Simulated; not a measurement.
Computed with an electronic-structure code on PBE0-D4/def2-TZVP structures; ΔE is electronic, products minus reactants. CCSD(T)/CBS adds triple-zeta CCSD(T) − MP2 to the extrapolated MP2 energy (def2 sets, frozen cores). This one scheme is used for every species. DFT in def2-TZVPP. Each species was taken in one conformer, which may not be the lowest.

Reaction (ligand exchange at the Si–N bond): `C=N[SiH](N)[SiH3]` + H₂S → `N[SiH]([SiH3])S` + `C=N`

(1) Is it downhill or uphill in electronic energy at CCSD(T)/CBS, and by how much? (Best estimate.)

(2) What do these levels give: PBE-D4, r2SCAN-D4, ωB97X-V, ωB97M-V, B2PLYP, PBE, r2SCAN, HF/def2-TZVPP, CCSD/def2-TZVPP, CCSD(T)/def2-TZVPP, MP2/def2-QZVPP, CCSD/CBS(def2)? (Estimate.)

Largest T1 diagnostic among the species: 0.013.

Answers

(1) The program gave: Downhill: ΔE = -4.9 kcal/mol.

(2) The program gave: PBE-D4 -6.0, r2SCAN-D4 -5.1, ωB97X-V -4.5, ωB97M-V -4.4, B2PLYP -3.9, PBE -6.0, r2SCAN -5.2, HF/def2-TZVPP -3.1, CCSD/def2-TZVPP -4.0, CCSD(T)/def2-TZVPP -4.2, MP2/def2-QZVPP -4.5, CCSD/CBS(def2) -4.7 kcal/mol.

In def2-TZVPP, CCSD(T) changes the Hartree–Fock value by −1.1 kcal/mol (the triples alone add −0.2 kcal/mol) and MP2 changes it by −1.1 kcal/mol.

Wall times of runs on species here (3 to 13 atoms): PBE-D4/def2-TZVPP single point (4 runs), 0.2 to 3.2 s each; CCSD(T)/def2-TZVPP single point (4 runs), 0.3 s to 4.3 min each. They ran on 2 to 4 threads of Arm Neoverse V1 or Intel Xeon Platinum 8375C (where recorded). Some hosts were shared with other jobs. The program was a development build.
